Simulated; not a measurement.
One composition, many first guesses: C3H12Si2, drawn as CC(C)([SiH3])[SiH3]. Multiplicity 1 throughout.

Atoms are numbered as in this geometry, which each start damages in one way:

```xyz
17

C     -0.0796    -0.9559     1.2958
C     -0.0011    -0.1306     0.0052
C      0.0632    -1.0562    -1.2164
Si    -1.5116     0.9840    -0.1252
Si     1.5275     0.9661     0.0482
H     -0.9849    -1.6008     1.2922
H     -0.1265    -0.2923     2.1866
H      0.8126    -1.6114     1.3948
H      0.1203    -0.4657    -2.1567
H     -0.8396    -1.7029    -1.2640
H      0.9579    -1.7135    -1.1614
H     -2.7278     0.1585    -0.1614
H     -1.5654     1.8804     1.0394
H     -1.4292     1.7847    -1.3560
H      1.4590     1.8625     1.2120
H      2.7301     0.1262     0.1501
H      1.5952     1.7668    -1.1834
```
Charge 0, spin multiplicity 1.

A. positions of C1 and Si4 exchanged
B. all coordinates scaled by 1.20
C. all coordinates scaled by 0.85
D. bond C3-H11 stretched by 1.4 A
E. positions of C2 and Si4 exchanged

### Question
Which starts end as the molecule drawn (same bond graph) with PBE0/def2-TZVP, restricted?

### Answer
A, B, C, D. The others end as: E → C[Si](C)(C)[SiH3].

```csv
,first stationary point,ΔE (kcal/mol)
A,minimum,27.2
B,minimum,27.2
C,minimum,27.2
D,minimum,27.2
E,minimum,0.0
```

ΔE is the electronic energy of the final structure above the lowest one found. Bonds are judged by distance (1.2 times the sum of covalent radii, 1.32 for bridging hydrogen, 1.5 where pieces are held stiffly; atoms across a flat four-ring of two O, N, S or halogen bridges, and doubly bridged s-block atoms, are not joined). An optimiser finds the nearest stationary point, so a lower structure may exist.
